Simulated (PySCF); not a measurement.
# Magnetisability: `InChI=1S/C6H9FNP/c1-8(2)9-5-3-4-6(9)7/h3-5H,1-2H3`

Geometry (Å), atoms numbered from 1 in this order:
```xyz
18

C    -2.3794   -0.9837   -0.0405
N    -1.1765   -0.2603    0.3266
C    -1.1905    1.1247   -0.1008
P     0.2844   -1.1261    0.2997
C     1.2726   -0.5588   -1.1224
C     2.3801    0.0900   -0.7264
C     2.4499    0.3569    0.6917
C     1.3587   -0.0769    1.3425
F     1.1808    0.0330    2.6669
H    -3.2325   -0.5418    0.4797
H    -2.5801   -0.9536   -1.1177
H    -2.2807   -2.0234    0.2682
H    -1.2097    1.2324   -1.1917
H    -2.0789    1.6088    0.3101
H    -0.3055    1.6294    0.2849
H     1.0672   -0.8593   -2.1366
H     3.1617    0.4260   -1.3905
H     3.2698    0.8890    1.1446
```

Computed with GIAO HF/pcSseg-1 magnetisability, rotational g tensor and spin-rotation constants, non-relativistic, gas phase (PySCF 2.14.0). Geometry: GFN2-xTB.

**Question.** What are the magnetisability and the molar susceptibility?

**Answer.** Isotropic -1425 × 10⁻³⁰ J/T², or -85.8 × 10⁻⁶ cm³/mol; principal values -1671, -1318, -1284 × 10⁻³⁰ J/T², anisotropy 371 × 10⁻³⁰ J/T² (root of half the summed squared differences of the principal values). The susceptibility is in cgs units.

**Question.** Split it along the inertial axes a, b, c into diamagnetic and paramagnetic parts about the centre of mass, with the quadrupole moment.

**Answer.** 
```csv
axis,χ (10⁻⁶ cm³/mol),diamagnetic (10⁻⁶ cm³/mol),paramagnetic (10⁻⁶ cm³/mol),summed x² of all electrons (Å²),quadrupole Θ (D Å)
a,-83.9,-670.7,586.8,215.2,+9.28
b,-77.5,-1151.1,1073.6,101.9,-4.85
c,-95.9,-1345.3,1249.3,56.2,-4.42
```
Anisotropies 2χaa − χbb − χcc = +5.6 and 2χbb − χaa − χcc = +24.9 × 10⁻⁶ cm³/mol. Θ is traceless in Buckingham's convention.

**Question.** And the rotational g tensor?

**Answer.** 
| axis | rotational constant (GHz) | g | nuclear part | electronic part |
| --- | --- | --- | --- | --- |
| a | 2.1269 | -0.0285 | 0.5578 | -0.5863 |
| b | 1.1833 | -0.0148 | 0.5820 | -0.5968 |
| c | 0.9702 | -0.0039 | 0.5656 | -0.5694 |

Asymmetric top; isotopes 12C, 19F, 1H, 14N, 31P; no vibrational averaging.

Cost: the PySCF run behind this (18 atoms in its input) took 59 s on one thread of Arm Neoverse N1, with a peak memory of 0.92 GiB. The host was shared with other jobs.
